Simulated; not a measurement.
Isoelectronic series with 8 electrons, all held in the configuration [He] 2s2 2p4, which need not be the ground one along the series. All-electron calculation, scalar-relativistic Kohn-Sham, BLYP, spin-polarised, spherical densities, finite nucleus; open shells are filled with parallel spins first (spin-orbit coupling, left out, can overturn this in heavy ions); Fermi nuclear charge, rms radius of each element as measured or else 0.836 A^(1/3) + 0.57 fm. Program: a radial shooting solver on a logarithmic mesh with Libxc functionals. Total energies (hartree) and mean radii <r> (bohr) (* marks an orbital that is empty in some or all of the ions):

| ion | E (hartree) | 3s up* | 2p down | 2p up | 2s down |
|---|---|---|---|---|---|
| Ru36+ | -3222.96423 | 0.3365 | 0.1216 | 0.1213 | 0.1407 |
| Te44+ | -4599.13457 | 0.2766 | 0.1007 | 0.1005 | 0.1161 |
| Nd52+ | -6249.9202 | 0.2334 | 0.08564 | 0.08547 | 0.09809 |
| Er60+ | -8196.6703 | 0.2005 | 0.07422 | 0.07409 | 0.08423 |
| Os68+ | -10467.6081 | 0.1745 | 0.06524 | 0.06514 | 0.07314 |
| Po76+ | -13100.1211 | 0.1533 | 0.05797 | 0.05789 | 0.06397 |
| U84+ | -16144.2721 | 0.1354 | 0.05194 | 0.05188 | 0.05619 |
| Fm92+ | -19672.0538 | 0.1200 | 0.04686 | 0.04680 | 0.04940 |
| Hs100+ | -23783.7345 | 0.1064 | 0.04249 | 0.04245 | 0.04335 |
| Lv108+ | -28626.7517 | 0.09417 | 0.03869 | 0.03865 | 0.03784 |

Cost: 10 timed runs behind this took 0.08 to 0.09 s of wall time each (median 0.08 s), on one thread (processor not recorded).
